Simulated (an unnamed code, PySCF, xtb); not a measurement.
Gas-phase reaction R1 → P1, each structure at its B3LYP-D3(BJ)/def2-TZVP stationary point, reached from a drawn start; harmonic modes at that level show minima.
R1, H8O2Si2 (SMILES O.[SiH3]O[SiH3]) (charge 0, multiplicity 1, Z-matrix in Å and degrees):
```
O
Si 1 1.6504
Si 1 1.6539 2 140.24
H 3 1.4761 1 108.01 2 146.22
H 2 1.4767 1 107.44 3 -165.77
H 3 1.4770 4 110.44 1 -120.09
H 2 1.4795 5 110.08 1 119.85
H 2 1.4807 5 110.23 7 120.77
H 3 1.4819 4 109.94 6 -121.12
H 1 2.0178 2 115.32 5 31.55
O 10 0.9668 1 162.37 2 151.03
H 11 0.9622 10 105.34 1 107.82
```
P1, H8O2Si2 (SMILES O[SiH3].O[SiH3]) (charge 0, multiplicity 1):
```xyz
12

Si    -1.670     0.273    -0.014
O     -3.291     0.064     0.269
H     -1.371     0.072    -1.454
H     -1.386     1.655     0.403
H     -0.882    -0.704     0.775
H     -3.681    -0.792     0.078
Si     2.222    -0.300     0.294
O      1.236     0.754    -0.521
H      1.934    -1.707    -0.074
H      3.649    -0.025    -0.002
H      1.946    -0.081     1.725
H      1.295     0.791    -1.479
```

P less R. No zero-point or thermal terms. One arrangement of each flexible species, with no search for the lowest. No counterpoise correction.

Run with the unnamed code (Gaussian orbitals); PySCF for the D3/D4 terms; xtb for the GFN methods. All values are computed, each at the level named.

**Question.** One of these levels gives 5.73 kcal/mol for the reaction energy. Name it.
A) PBE-D4/def2-TZVPPD
B) GFN2-xTB
C) HF/aug-cc-pV(Q+d)Z
D) CAM-B3LYP-D3(BJ)/def2-TZVPPD

**Answer.** D, CAM-B3LYP-D3(BJ)/def2-TZVPPD. The others give 2.58 (GFN2-xTB), 6.22 (HF/aug-cc-pV(Q+d)Z), 4.96 (PBE-D4/def2-TZVPPD)

The unnamed code is a first-principles code.
